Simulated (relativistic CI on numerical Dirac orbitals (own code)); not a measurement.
## Lv2+: q coefficients and field-shift factors

Computed by Dirac-Coulomb-Breit CI, separate exchange-only KLI orbitals for each configuration, valence Slater integrals scaled by 0.85, P86 correlation energy added to each configuration, derivatives by finite differences, QED left out (own radial code, finite nucleus).

Configurations in the expansion (outside the closed core [Rn] 5f14 6d10): 7s2.7p2, 7s2.7p.7d, 7s2.7p.8s, 7s.7p3, 7s2.7p.7f, 7s2.7d2, 7s2.7p.8p, 7s2.6f2. Levels of other configurations are missing.

With x = (α/α₀)² − 1 an excitation energy changes as ω = ω₀ + qx; K = 2q/ω₀ is the relative enhancement. Terms are leading LS components, so labels can repeat. The field-shift factor is F = δν/δ⟨r²⟩ for the transition from the lowest level.

Lowest level 7s2.7p2 3P_0.

```csv
Level,ω₀ (cm⁻¹),q (cm⁻¹),K,F (GHz/fm²)
7s2.7p2 3P_1,62624.2,150300,4.8,-401
7s2.7p2 1D_2,66914.0,148000,4.42,-391
7s2.7p.8s 3P°_0,123436.0,94830,1.54,175
7s2.7p.8s 3P°_1,123925.3,94980,1.53,165
7s2.7p2 3P_2,137245.5,312700,4.56,-834
7s2.7p.7d 3F°_2,140022.7,142300,2.03,-283
7s2.7p.7d 3D°_2,142293.2,151600,2.13,-520
7s2.7p.7d 3D°_1,144021.8,138300,1.92,-280
7s2.7p.8p 3D_1,145317.9,102000,1.4,-90.6
7s2.7p.7d 3F°_3,145910.7,136300,1.87,-205
7s2.7p2 1S_0,146703.3,268800,3.66,-720
7s2.7p.8p 3P_0,149265.9,146400,1.96,-195
7s2.7p.8p 3P_1,159815.5,127200,1.59,-170
7s2.7p.8p 3D_2,160356.1,127800,1.59,-172
7s.7p3 5S°_2,160985.9,219300,2.72,-1950
7s.7p3 3D°_1,172380.2,212700,2.47,-2080
```

For a near-neutral ion this model can misplace configurations by up to about 10,000 cm⁻¹ (more where the count of f electrons changes) and terms by 10 to 25 % of their spread. Rates follow the energies as ν³ (E1, M1) or ν⁵ (E2), so they and the lifetimes can be off by large factors. The fine structure of a lone outer electron comes out too small, for d and f at times inverted, and misplaced configurations move strength between like terms.
